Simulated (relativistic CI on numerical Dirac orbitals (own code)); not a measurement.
# Electric-dipole transitions in Cf79+

Calculated at this level of theory: Dirac-Coulomb-Breit CI, separate exchange-only KLI orbitals for each configuration, a model potential for QED, unscaled Slater integrals (own radial code, finite nucleus).

Configuration list (outside the closed core [Ne]): 3s2.3p6.3d, 3s2.3p5.3d2, 3s.3p6.3d2, 3s2.3p6.4s, 3s2.3p6.4p, 3s2.3p6.4d, 3s2.3p5.3d.4s, 3s2.3p6.4f, 3s2.3p5.3d.4p, 3s2.3p5.3d.4d, 3s2.3p5.3d.4f, 3s.3p6.3d.4s, 3s2.3p6.5s, 3s.3p6.3d.4p, 3p6.3d2.4p, 3s2.3p6.5p, 3s2.3p6.5d, 3s2.3p6.5f, 3s.3p6.3d.4d, 3s2.3p6.5g, 3s.3p6.3d.4f, 3p6.3d3, 3p5.3d4, 3p5.3d3.4s, 3p6.3d2.4s, 3p5.3d2.4s2, 3p6.3d2.4d, 3p5.3d3.4d, 3p5.3d2.4s.4d. Double excitations out of closed p, d and f shells are left out; levels of such configurations are missing from the list, as are those of other unlisted configurations, and high levels can miss mixing partners. These lack a partner that the ground configuration has and come out too high: 3s2.3p5.3d.4p, 3s2.3p5.3d.4f.

| λ vac (Å) | Lower | Upper | A (s⁻¹) | gf | Branching (%) |
| --- | --- | --- | --- | --- | --- |
| 2.3099 | 3s2.3p6.3d 2D_3/2 [1] | 3s2.3p5.3d.4d 2D°_3/2 [223] | 5.02e+14 | 1.60e+00 | 99.8 |
| 2.3099 | 3s2.3p6.3d 2D_5/2 [2] | 3s2.3p5.3d.4d 2F°_7/2 [336] | 4.71e+14 | 3.01e+00 | 99.8 |
| 2.3102 | 3s2.3p6.3d 2D_3/2 [1] | 3s2.3p5.3d.4d 2F°_5/2 [222] | 5.88e+14 | 2.82e+00 | 99.8 |
| 2.3105 | 3s2.3p6.3d 2D_5/2 [2] | 3s2.3p5.3d.4d 2P°_3/2 [335] | 6.27e+14 | 2.01e+00 | 99.8 |
| 2.3156 | 3s2.3p6.3d 2D_5/2 [2] | 3s2.3p5.3d.4d 2D°_5/2 [331] | 3.62e+14 | 1.75e+00 | 99.7 |
| 2.4111 | 3s2.3p6.3d 2D_3/2 [1] | 3s2.3p6.4f 2F°_5/2 [144] | 6.68e+14 | 3.49e+00 | 93.5 |
| 2.4112 | 3s2.3p5.3d2 4D°_3/2 [3] | 3s2.3p5.3d.4f 4F_5/2 [261] | 5.18e+14 | 2.71e+00 | 50.9 |
| 2.4120 | 3s2.3p5.3d2 4F°_5/2 [5] | 3s2.3p5.3d.4f 4G_7/2 [264] | 8.46e+14 | 5.91e+00 | 75.7 |
| 2.4133 | 3s2.3p5.3d2 4G°_9/2 [9] | 3s2.3p5.3d.4f 4G_9/2 [353] | 3.07e+14 | 2.68e+00 | 41.3 |
| 2.4135 | 3s2.3p5.3d2 2G°_7/2 [6] | 3s2.3p5.3d.4f 2H_9/2 [263] | 1.07e+15 | 9.35e+00 | 96.1 |
| 2.4141 | 3s2.3p5.3d2 4D°_1/2 [4] | 3s2.3p5.3d.4f 4F_3/2 [262] | 8.83e+14 | 3.09e+00 | 81.2 |
| 2.4144 | 3s2.3p5.3d2 4G°_9/2 [9] | 3s2.3p5.3d.4f 2H_11/2 [351] | 5.33e+14 | 5.59e+00 | 71.7 |
| 2.4159 | 3s2.3p5.3d2 4F°_5/2 [5] | 3s2.3p5.3d.4f 4F_5/2 [261] | 3.54e+14 | 1.86e+00 | 34.8 |
| 2.4161 | 3s2.3p5.3d2 4D°_3/2 [3] | 3s2.3p5.3d.4f 2D_5/2 [251] | 2.97e+14 | 1.56e+00 | 58.3 |
| 2.4170 | 3s2.3p5.3d2 2G°_7/2 [14] | 3s2.3p5.3d.4f 2H_9/2 [358] | 5.46e+14 | 4.79e+00 | 73.7 |
| 2.4174 | 3s2.3p5.3d2 2F°_5/2 [21] | 3s2.3p5.3d.4f 2G_7/2 [389] | 7.30e+14 | 5.12e+00 | 94.7 |
| 2.4180 | 3s2.3p5.3d2 2G°_7/2 [6] | 3s2.3p5.3d.4f 2F_7/2 [259] | 2.67e+14 | 1.87e+00 | 63.7 |
| 2.4186 | 3s2.3p5.3d2 2F°_7/2 [16] | 3s2.3p5.3d.4f 4G_9/2 [367] | 5.45e+14 | 4.78e+00 | 73.9 |
| 2.4188 | 3s2.3p5.3d2 2H°_11/2 [12] | 3s2.3p5.3d.4f 2I_13/2 [354] | 7.68e+14 | 9.43e+00 | 99.8 |
| 2.4192 | 3s2.3p5.3d2 2G°_9/2 [18] | 3s2.3p5.3d.4f 4G_11/2 [368] | 4.15e+14 | 4.37e+00 | 77.8 |
| 2.4242 | 3s2.3p5.3d2 2P°_3/2 [7] | 3s2.3p5.3d.4f 2P_3/2 [274] | 7.00e+14 | 2.47e+00 | 88.7 |
| 2.4248 | 3s2.3p5.3d2 2P°_3/2 [7] | 3s2.3p5.3d.4f 2D_5/2 [272] | 6.38e+14 | 3.38e+00 | 76.1 |
| 2.5231 | 3s2.3p5.3d2 4G°_11/2 [23] | 3s2.3p5.3d.4f 4H_13/2 [383] | 7.77e+14 | 1.04e+01 | 99.0 |
| 2.5255 | 3s2.3p5.3d2 4F°_9/2 [25] | 3s2.3p5.3d.4f 4G_11/2 [391] | 1.13e+15 | 1.30e+01 | 95.2 |
| 2.5286 | 3s2.3p5.3d2 4G°_11/2 [23] | 3s2.3p5.3d.4f 4H_13/2 [377] | 4.17e+14 | 5.60e+00 | 98.1 |
| 2.5292 | 3s2.3p6.3d 2D_5/2 [2] | 3s2.3p6.4f 2F°_7/2 [147] | 6.92e+14 | 5.31e+00 | 100.0 |
| 2.5312 | 3s2.3p5.3d2 2D°_5/2 [24] | 3s2.3p5.3d.4f 2F_7/2 [380] | 6.93e+14 | 5.33e+00 | 86.6 |
| 2.5321 | 3s2.3p5.3d2 4G°_9/2 [9] | 3s2.3p5.3d.4f 2H_11/2 [286] | 5.73e+14 | 6.61e+00 | 89.1 |
| 2.5344 | 3s2.3p5.3d2 4F°_7/2 [10] | 3s2.3p5.3d.4f 4F_9/2 [288] | 5.33e+14 | 5.13e+00 | 82.4 |
| 2.5350 | 3s2.3p5.3d2 4D°_3/2 [11] | 3s2.3p5.3d.4f 2F_5/2 [294] | 4.90e+14 | 2.83e+00 | 73.3 |
| 2.5353 | 3s2.3p5.3d2 4D°_5/2 [8] | 3s2.3p5.3d.4f 4D_7/2 [276] | 6.10e+14 | 4.70e+00 | 93.5 |
| 2.5355 | 3s2.3p5.3d2 2F°_7/2 [26] | 3s2.3p5.3d.4f 2G_9/2 [381] | 7.35e+14 | 7.08e+00 | 90.6 |
| 2.5363 | 3s2.3p5.3d2 2G°_7/2 [14] | 3s2.3p5.3d.4f 2G_9/2 [296] | 3.52e+14 | 3.40e+00 | 54.6 |
| 2.5363 | 3s2.3p5.3d2 4P°_5/2 [13] | 3s2.3p5.3d.4f 4D_7/2 [292] | 4.77e+14 | 3.68e+00 | 72.4 |
| 2.5372 | 3s2.3p5.3d2 2H°_11/2 [12] | 3s2.3p5.3d.4f 2I_13/2 [291] | 5.69e+14 | 7.69e+00 | 100.0 |
| 2.5399 | 3s2.3p5.3d2 2F°_7/2 [28] | 3s2.3p5.3d.4f 2G_9/2 [397] | 5.19e+14 | 5.02e+00 | 74.0 |
| 2.5406 | 3s2.3p5.3d2 2F°_7/2 [16] | 3s2.3p5.3d.4f 2H_9/2 [306] | 5.07e+14 | 4.90e+00 | 84.8 |
| 2.5415 | 3s2.3p5.3d2 2G°_9/2 [18] | 3s2.3p5.3d.4f 2H_11/2 [309] | 5.37e+14 | 6.24e+00 | 93.1 |
| 6.7519 | 3s2.3p6.3d 2D_3/2 [1] | 3s2.3p5.3d2 2D°_3/2 [34] | 6.10e+13 | 1.67e+00 | 99.9 |
| 6.8007 | 3s2.3p6.3d 2D_5/2 [2] | 3s2.3p5.3d2 2F°_7/2 [41] | 3.67e+13 | 2.03e+00 | 99.9 |
| 6.8216 | 3s2.3p6.3d 2D_5/2 [2] | 3s2.3p5.3d2 2D°_5/2 [40] | 3.92e+13 | 1.64e+00 | 99.9 |
| 7.0512 | 3s2.3p5.3d2 2H°_11/2 [12] | 3s.3p6.3d2 2G_9/2 [54] | 3.82e+13 | 2.85e+00 | 60.9 |
| 7.0718 | 3s2.3p5.3d2 2G°_7/2 [6] | 3s.3p6.3d2 4F_5/2 [44] | 4.20e+13 | 1.89e+00 | 66.5 |
| 17.009 | 3s2.3p6.3d 2D_5/2 [2] | 3s2.3p5.3d2 2D°_5/2 [30] | 5.10e+12 | 1.33e+00 | 99.5 |
| 17.063 | 3s2.3p6.3d 2D_3/2 [1] | 3s2.3p5.3d2 2F°_5/2 [21] | 4.35e+12 | 1.14e+00 | 99.6 |

Terms are leading LS components. Brackets give the number of a level in order of energy, since labels repeat. The list gives strong lines, with weight on those to low levels, without lines whose two gauges differ by over a factor of 2.5, among the lowest 400 of 2758 levels, so that lines to higher ones, which can be the strongest, are missing. Levels whose partners in the same complex of configurations lie outside the list can be far off, and so can their lines. Rates are taken at the computed energies, electric ones in the length gauge.

At this charge energies of transitions that change n are usually good to better than 1 %, and those within a shell (Δn = 0) to a few per cent.

LS names give the leading component of a level, which can be under half, so a name can repeat, a term be missing and a line seem to break the LS rules.

Time and hardware: the run behind this took 2.8 s of wall time on one thread of Arm Neoverse V2. The host was shared with other jobs.
